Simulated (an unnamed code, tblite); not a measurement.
Cost and result up the ladder for trans-Ru(SiCl3)2(CO)4 (Si₂RuC₄Cl₆O₄) (17 atoms). Charge 0, multiplicity 1. Geometry: r2SCAN-D4/def2-SVP.

Cartesian coordinates in Å:
```
Ru -0.001 0.001 0.000
Si 1.059 0.513 2.156
Cl -0.008 -0.158 3.811
Cl 2.971 -0.284 2.351
Cl 1.281 2.568 2.424
Si -1.058 -0.514 -2.156
Cl -2.964 0.294 -2.365
Cl 0.022 0.142 -3.809
Cl -1.292 -2.569 -2.416
C -1.238 1.475 0.297
O -1.962 2.339 0.471
C 1.235 -1.474 -0.297
O 1.959 -2.338 -0.471
C -1.254 -1.224 0.850
O -1.987 -1.942 1.347
C 1.252 1.226 -0.848
O 1.985 1.945 -1.344
```

unnamed code; hardware A = 2 threads of AMD EPYC 7R13 on a shared host; B = 2 threads of AMD EPYC 7R13 on a shared host and a share (18 GiB) of an NVIDIA H100 80GB HBM3; xTB runs through tblite. Times are rough, summed over both states, and most runs start from the orbitals of an earlier one. ωB97M-V/def2-TZVP serves as the yardstick here, not as an exact answer. Differences are given only for rows in sets of like size (and for xTB, whose basis is part of the method), since another set adds its own error. The other state is a triplet at its own geometry.

In the def2 sets Ru takes a core potential, while STO-3G treats all electrons; there is no spin–orbit coupling. The xTB rows come from tblite. B3LYP takes the VWN-RPA correlation. Single mean-field runs in def2-TZVP are fitted with def2-universal-jkfit. The name describes the singlet; other states may take another shape.

xTB has no spin-polarisation term.

```
                               level  functions  wall time
                            GFN1-xTB        113          -
                            GFN2-xTB        113          -
               PBE0-D4/def2-TZVP [B]        584       25 s
           LDA (SPW92)/def2-TZVP [B]        584       26 s
  PBE-D4/def2-TZVP (with forces) [B]        584       26 s
B3LYP-D4/def2-TZVP (with forces) [B]        584       32 s
             r2SCAN-D4/def2-TZVP [B]        584       38 s
               ωB97M-V/def2-TZVP [B]        584       38 s
                       HF/STO-3G [A]        139       42 s
```

Problem. Estimate what each level gives for the triplet − singlet (eV).

Solution. 
```csv
level,triplet − singlet (eV),difference from ωB97M-V/def2-TZVP (eV)
GFN1-xTB,2.71,-0.57
GFN2-xTB,2.87,-0.40
PBE0-D4/def2-TZVP [B],3.04,-0.23
LDA (SPW92)/def2-TZVP [B],2.87,-0.41
PBE-D4/def2-TZVP (with forces) [B],2.72,-0.55
B3LYP-D4/def2-TZVP (with forces) [B],2.91,-0.37
r2SCAN-D4/def2-TZVP [B],2.80,-0.48
ωB97M-V/def2-TZVP [B],3.28,0.00
HF/STO-3G [A],2.12,–
```
